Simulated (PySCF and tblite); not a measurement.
The numbers below are computed, except where a source is named.
C5H10O2S, numbered as in [CH3:1][S:2](=[O:3])(=[O:4])[CH2:5][CH:6]1[CH2:7][CH2:8]1.

The ensemble was built from 150 distance-geometry starts (ETKDG and KDG, MMFF94s, GFN2-xTB) and rests on GFN2-xTB geometries. Energies: PBE0-D3(BJ)/pcSseg-1, with GFN2-xTB thermal terms (modes under about 100 cm⁻¹ blended into free rotors). Symmetry numbers and mirror images are counted. Conformers within 2.5 kcal/mol (GFN2-xTB free energy) were kept, 4 at most. Run with PySCF (density fitting) and tblite.

Torsions listed: O3–S2–C5–C6, S2–C5–C6–C7. Of a mirror pair one member is shown.

```csv
conformer,shape,symmetry,E(GFN2) kcal/mol
1,"-51°, -167°",C1 (pair),0.00
2,"-70°, 59°",C1 (pair),0.34
3,"73°, -146°",C1 (pair),0.90
```

Problem. Which of these conformers is the most populated at 298.15 K, and with what share?

Solution. Conformer 1, about 56 %. The lead over the next is within the error of the method.

Problem. Give the DFT energies and free energies relative to the lowest, and all weights.

Solution. 
| conformer | shape | E(DFT) kcal/mol | G(298.15 K) kcal/mol | weight % |
| --- | --- | --- | --- | --- |
| 1 | -51°, -167° | 0.00 | 0.00 | 56.0 |
| 2 | -70°, 59° | 0.78 | 0.95 | 11.3 |
| 3 | 73°, -146° | 0.58 | 0.32 | 32.8 |

Problem. How does its share change from 250 K to 350 K?

Solution. From 60 % to 53 %; the mixing entropy goes from 3.14 to 3.31 cal/(mol K).


Conformer gaps in pcSseg-1 on xTB geometries can be 2 kcal/mol off for S=O, P=O and other polar bonds.

Timing: the run behind this (18 atoms in its input) took 71 s of wall time on one thread of Arm Neoverse V2. The host was shared, so the time is rough.
